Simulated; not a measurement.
Reactions of CH8BNSi (`BCN[SiH3]`).

Calculated with an electronic-structure code (gas phase, PBE0-D4/def2-TZVP geometries, no zero-point term in ΔE). CCSD(T)/CBS is the MP2 limit (def2-TZVPP, def2-QZVPP) plus CCSD(T) − MP2 in def2-TZVPP, frozen cores. This one scheme is used for every species, atoms too. Functionals use def2-TZVPP. B3LYP here is the variant with VWN-RPA as its local correlation; programs differ in this. Open shells (•) are unrestricted, without spin–orbit coupling. Spin–orbit coupling would lower the free atoms: a little for B, C, Si. For Ga, Ge, Se outer-core shells are correlated without core-valence functions, so the limit isn't a true one: a few kJ/mol of doubt a bond, and 10 to 20 or more in all where bonds break to atoms. Scalar relativity is left out up to krypton. Each species was taken in one conformer, which may not be the lowest.

| reaction | ωB97M-V (kcal/mol) | B3LYP-D4 (kcal/mol) |
| --- | --- | --- |
| `BCN[SiH3]` + `[NH2][GaH2]` → `B[NH][GaH2]` + `CN[SiH3]` | -31.1 | -31.7 |
| `BCN[SiH3]` → `BN[SiH3]` + `[CH2]` (triplet) | 62.3 | 60.0 |
| `BCN[SiH3]` + H–F → `FCN[SiH3]` + BH₃ | 11.6 | 10.9 |
| `BCN[SiH3]` + `Cl[SiH2][SeH]` → `B[Se][SiH2]Cl` + `CN[SiH3]` | -19.9 | -20.7 |
| `BCN[SiH3]` → B• + C• + 8 H• + N• + Si• | 978.7 | 979.4 |
| `BCN[SiH3]` + `[NH2][GeH3]` → `B[NH][GeH3]` + `CN[SiH3]` | -34.7 | -35.3 |
| `BCN[SiH3]` + H₂ → `CN[SiH3]` + BH₃ | -2.1 | -2.4 |
| `BCN[SiH3]` + `[CH3][AlH][OH]` → `B[CH2][AlH][OH]` + `CN[SiH3]` | -8.8 | -8.7 |
| `BCN[SiH3]` + `[SiH3]N[SiH3]` → `B[SiH2]N[SiH3]` + `CN[SiH3]` | 7.8 | 6.8 |
| `BCN[SiH3]` + H₂O → `BO` + `CN[SiH3]` | -33.8 | -34.4 |

(1) Give the CCSD(T)/CBS values in the same order. (Best estimate.)

Largest T1 diagnostic: 0.014, for `[NH2][GaH2]`.

Results:

(1) The program gave: -31.3, 60.9, 13.6, -22.0, 971.8, -35.1, -2.8, -9.3, 6.4, -33.0 kcal/mol.

Wall-clock times of runs on species here (2 to 12 atoms): PBE0-D4/def2-TZVPP single point (20 runs), 0.05 to 5.5 s each; B97M-V/def2-TZVPP single point (19 runs), 0.15 to 12 s each; PBE0-D4/def2-TZVP relaxation (20 runs), 0.15 to 63 s each; PBE0-D4/def2-TZVP vibrational analysis (19 runs), 0.15 s to 2.8 min each. They ran on 2 to 4 threads of various AMD EPYC, Arm Neoverse and Intel Xeon processors (where recorded). Some hosts were shared with other jobs. The program was a development build.
